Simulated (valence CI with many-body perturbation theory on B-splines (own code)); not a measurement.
# Energy levels of Rf XXIV

Method: valence CI with perturbative core correlation (CI+MBPT): three valence electrons over a frozen Dirac-Fock core [Xe] 4f14 5d10, radial functions for each j: 7 s, 7 p, 7 d, 7 f, 4 g, 2 h, with the one-electron correlation potential Σ1, the two-electron term Σ2, the three-electron term Σ3, Breit, model QED; selected CI, second order for the rest, scaled by the run's own slope (own B-spline code, finite nucleus).

No measured levels were compared; by estimate terms of the open shell hold to a few per cent of their energy, and close levels can change places; configurations with another count of f electrons can be misplaced by thousands of cm⁻¹. Excitations out of the core, of the other parity, are not computed and may begin above about 131 eV (a cautious bound); beyond it only levels of the ground parity were kept, without lifetimes. The start configuration was taken from a lighter ion of the sequence.

Levels 136 to 180 of 198, with energies above the lowest level, (5f5/2 6s^2) J=5/2. "Leading %" is the weight of the configuration and term that name the level; weights of strongly mixed levels are sums over their largest components and can fall short. In the jj column 3d3/2^4 stands for four electrons in 3d with j = 3/2. Lifetimes count E1, E2, E3, M1 and M2 decay at the calculated energies, and are blank where another channel may lead or the interval is too uncertain; long ones can be off by a factor of two.

| No. | Configuration | Term | J | E (eV) | Leading % | Leading jj | Lifetime |
| --- | --- | --- | --- | --- | --- | --- | --- |
| 136 | 5f2 6p | 2F° | 5/2 | 98.29 | 35 | 5f5/2 5f7/2 6p3/2 (99 %) | 7.85 ps |
| 137 | 5f2 6p | 4G° | 9/2 | 98.31 | 27 | 5f5/2 5f7/2 6p3/2 (98 %) | 7.94 ps |
| 138 | 5f2 6p | 2G° | 9/2 | 98.74 | 48 | 5f5/2 5f7/2 6p3/2 (96 %) | 8.15 ps |
| 139 | 5f2 6p | 2F° | 5/2 | 98.78 | 41 | 5f5/2 5f7/2 6p3/2 (91 %) | 8.14 ps |
| 140 | 5f2 6p | 4S° | 3/2 | 99.01 | 32 | 5f5/2^2 6p3/2 (58 %) | 7.86 ps |
| 141 | 5f2 6p | 2S° | 1/2 | 99.42 | 38 | 5f5/2 5f7/2 6p3/2 (97 %) | 8.03 ps |
| 142 | 5f2 6p | 2G° | 7/2 | 99.56 | 33 | 5f5/2 5f7/2 6p3/2 (95 %) | 7.88 ps |
| 143 | 5f2 6p | 2I° | 13/2 | 99.85 | 64 | 5f5/2 5f7/2 6p3/2 (94 %) | 8.15 ps |
| 144 | 5f2 6p | 2H° | 11/2 | 99.89 | 43 | 5f5/2 5f7/2 6p3/2 (87 %) | 7.92 ps |
| 145 | 5f2 6p | 4I° | 15/2 | 100.17 | 76 | 5f5/2 5f7/2 6p3/2 (60 %) | 8.22 ps |
| 146 | 5f2 6p | 4D° | 7/2 | 100.84 | 46 | 5f5/2 5f7/2 6p3/2 (93 %) | 8.01 ps |
| 147 | 5f2 6p | 2P° | 3/2 | 101.07 | 41 | 5f5/2 5f7/2 6p3/2 (61 %) | 8.02 ps |
| 148 | 5f2 6p | 2G° | 9/2 | 101.72 | 51 | 5f7/2^2 6p3/2 (58 %) | 7.94 ps |
| 149 | 5f2 6p | 2D° | 5/2 | 101.95 | 43 | 5f5/2 5f7/2 6p3/2 (88 %) | 8.00 ps |
| 150 | 5f2 6p | 4D° | 5/2 | 102.04 | 52 | 5f5/2 5f7/2 6p3/2 (90 %) | 7.91 ps |
| 151 | 5f2 6p | 2I° | 13/2 | 102.32 | 49 | 5f7/2^2 6p3/2 (90 %) | 8.14 ps |
| 152 | 5f2 6p | 2D° | 3/2 | 102.52 | 53 | 5f5/2 5f7/2 6p3/2 (86 %) | 8.12 ps |
| 153 | 5f2 6p | 2H° | 11/2 | 102.81 | 51 | 5f7/2^2 6p3/2 (94 %) | 8.18 ps |
| 154 | 5f2 6p | 2P° | 1/2 | 103.17 | 52 | 5f5/2 5f7/2 6p3/2 (63 %) | 8.00 ps |
| 155 | 5f2 6p | 2G° | 9/2 | 103.19 | 34 | 5f7/2^2 6p3/2 (60 %) | 7.97 ps |
| 156 | 5f2 6p | 2D° | 5/2 | 103.20 | 39 | 5f7/2^2 6p3/2 (88 %) | 7.95 ps |
| 157 | 5f2 6p | 2H° | 11/2 | 103.52 | 44 | 5f7/2^2 6p3/2 (84 %) | 7.97 ps |
| 158 | 5f2 6p | 2F° | 7/2 | 103.87 | 54 | 5f7/2^2 6p3/2 (94 %) | 8.08 ps |
| 159 | 5f2 6p | 2K° | 15/2 | 104.14 | 76 | 5f7/2^2 6p3/2 (60 %) | 8.30 ps |
| 160 | 5f2 6p | 2P° | 1/2 | 105.62 | 80 | 5f7/2^2 6p3/2 (63 %) | 8.18 ps |
| 161 | 5f2 6p | 2F° | 7/2 | 105.71 | 46 | 5f7/2^2 6p3/2 (97 %) | 8.05 ps |
| 162 | 5f2 6p | 2H° | 9/2 | 105.83 | 55 | 5f7/2^2 6p3/2 (78 %) | 7.77 ps |
| 163 | 5f2 6p | 2P° | 3/2 | 106.74 | 52 | 5f7/2^2 6p3/2 (83 %) | 8.12 ps |
| 164 | 5f2 6p | 2D° | 5/2 | 107.00 | 54 | 5f7/2^2 6p3/2 (96 %) | 8.08 ps |
| 165 | 6s 6p2 | 4P | 3/2 | 111.03 | 90 | 6s 6p1/2 6p3/2 (99 %) | 438 ps |
| 166 | 5f2 6p | 2P° | 3/2 | 111.55 | 82 | 5f7/2^2 6p3/2 (91 %) | 8.01 ps |
| 167 | 6s 6p2 | 2D | 5/2 | 114.18 | 60 | 6s 6p1/2 6p3/2 (98 %) | 237 ps |
| 168 | 6s 6p2 | 2D | 3/2 | 117.51 | 61 | 6s 6p1/2 6p3/2 (97 %) | 6.93 ps |
| 169 | 6s 6p2 | 2P | 1/2 | 117.57 | 69 | 6s 6p1/2 6p3/2 (98 %) | 4.40 ps |
| 170 | 5f 6p2 | 2G° | 7/2 | 122.19 | 53 | 5f5/2 6p1/2 6p3/2 (98 %) | 8.13 ps |
| 171 | 5f 6p2 | 4G° | 5/2 | 122.25 | 47 | 5f5/2 6p1/2 6p3/2 (99 %) | 6.46 ps |
| 172 | 5f 6p2 | 4F° | 3/2 | 123.38 | 60 | 5f5/2 6p1/2 6p3/2 (100 %) | 6.32 ps |
| 173 | 5f 6p2 | 2F° | 5/2 | 124.09 | 61 | 5f5/2 6p1/2 6p3/2 (96 %) | 9.67 ps |
| 174 | 5f 6p2 | 2H° | 9/2 | 124.12 | 52 | 5f5/2 6p1/2 6p3/2 (93 %) | 9.88 ps |
| 175 | 5f 6p2 | 2F° | 7/2 | 124.78 | 33 | 5f5/2 6p1/2 6p3/2 (90 %) | 7.61 ps |
| 176 | 5f 6p2 | 2D° | 3/2 | 125.26 | 55 | 5f5/2 6p1/2 6p3/2 (96 %) | 9.26 ps |
| 177 | 5f 6p2 | 2P° | 1/2 | 126.09 | 60 | 5f5/2 6p1/2 6p3/2 (96 %) | 9.00 ps |
| 178 | 5f 6p2 | 4D° | 7/2 | 127.95 | 42 | 5f7/2 6p1/2 6p3/2 (92 %) | 6.64 ps |
| 179 | 5f 6p2 | 2D° | 5/2 | 128.07 | 49 | 5f7/2 6p1/2 6p3/2 (98 %) | 7.57 ps |
| 180 | 5f 6p2 | 4F° | 9/2 | 128.09 | 43 | 5f7/2 6p1/2 6p3/2 (99 %) | 6.65 ps |

Where two levels of one J and parity lie close, their mixing, g and order are uncertain.

Time and hardware: the calculation behind this took 4.4 min of wall time on one thread of Intel Xeon at 2.3 GHz. The host was shared, so the time is rough.
